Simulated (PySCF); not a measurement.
PySCF input:

```python
from pyscf import gto, scf, dft

mol = gto.M(
    atom='''
    C    -1.56289751    0.07488891   -0.02921117
    C    -0.35967586   -0.44105238   -0.71570794
    C     0.95593966   -0.09731581   -0.06182134
    O     1.07916202    0.54670366    0.94593619
    H    -1.46340044    0.65405543    0.87601448
    H    -2.54601833   -0.12457396   -0.42903952
    H    -0.29230953   -0.09028344   -1.75903592
    H    -0.37919533   -1.53842485   -0.82296003
    H     1.84742969   -0.49352672   -0.59202579
    ''',
    basis='def2-tzvpd',
    charge=0,
    spin=1,
    verbose=4,
)

mf = dft.UKS(mol, xc='tpssh').density_fit(auxbasis='def2-universal-jkfit')
mf.grids.level = 3
mf.conv_tol = 1e-9
mf.max_cycle = 100
mf.max_memory = 1500
mf.kernel()
if not mf.converged:
    mf = mf.newton()
    mf.kernel(mf.make_rdm1())
for _ in range(2):
    mo, _, stable, _ = mf.stability(return_status=True)
    if stable:
        break
    mf.kernel(mf.make_rdm1(mo, mf.mo_occ))
mf.analyze()
```

Q: Predict the final energy.

A: -192.56041 Eh (TPSSh/def2-TZVPD).
